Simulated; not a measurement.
Program: an electronic-structure code.

Input file:

```yaml
crystal:
  periodic: [false, false, false]
  atoms:
    - { symbol: Sn, position_ang: [0.0, 0.0, 0.0] }
    - { symbol: H, position_ang: [0.0, 0.0, 2.09] }
    - { symbol: H, position_ang: [1.6408, 0.0, -0.5794] }
    - { symbol: H, position_ang: [-0.8195, 1.4198, -0.5794] }
    - { symbol: H, position_ang: [-0.8195, -1.4198, -0.5794] }
    - { symbol: Cl, position_ang: [-2.5717, 0.0, 0.8545] }
    - { symbol: H, position_ang: [-1.0358, 0.0, 2.0916] }
basis:
  gaussian: { orbitals: def2-mTZVP }
hamiltonian:
  xc: pbe
  dispersion: d4
neb:
  order_check: false
  images: 5
  f_tol: 0.05
  max_iterations: 8
  final_atoms:
    - { symbol: H, position_ang: [-1.0358, 0.0, 2.0916] }
    - { symbol: Cl, position_ang: [-2.5717, 0.0, 0.8545] }
    - { symbol: H, position_ang: [-0.8195, -1.4198, -0.5794] }
    - { symbol: H, position_ang: [-0.8195, 1.4198, -0.5794] }
    - { symbol: H, position_ang: [1.6408, 0.0, -0.5794] }
    - { symbol: H, position_ang: [0.0, 0.0, 2.09] }
    - { symbol: Sn, position_ang: [0.0, 0.0, 0.0] }
  initial_path: idpp
```

Command:

```bash
$ dft run input.yaml --threads 1 --pin off --max-ram 2048MiB --backend cpu --events-out ev --progress --plain --runs-dir out
```

**Question.** Does this input run?

**Answer.** The input was rejected before any iteration.

```
Error: 4 input errors — fix all and re-run
  1. invalid value for `neb.final_atoms`: atom 0 is H but atom 0 of crystal.atoms is Sn — the final endpoint must list the same atoms in the same order
  2. invalid value for `neb.final_atoms`: atom 1 is Cl but atom 1 of crystal.atoms is H — the final endpoint must list the same atoms in the same order
  3. invalid value for `neb.final_atoms`: atom 5 is H but atom 5 of crystal.atoms is Cl — the final endpoint must list the same atoms in the same order
  4. invalid value for `neb.final_atoms`: atom 6 is Sn but atom 6 of crystal.atoms is H — the final endpoint must list the same atoms in the same order
```

The PBE-D4/def2-mTZVP path search behind this (7 atoms in its input) lasted 0.03 s of wall time on one thread of Arm Neoverse V1. The host was shared, and the program was a development build.
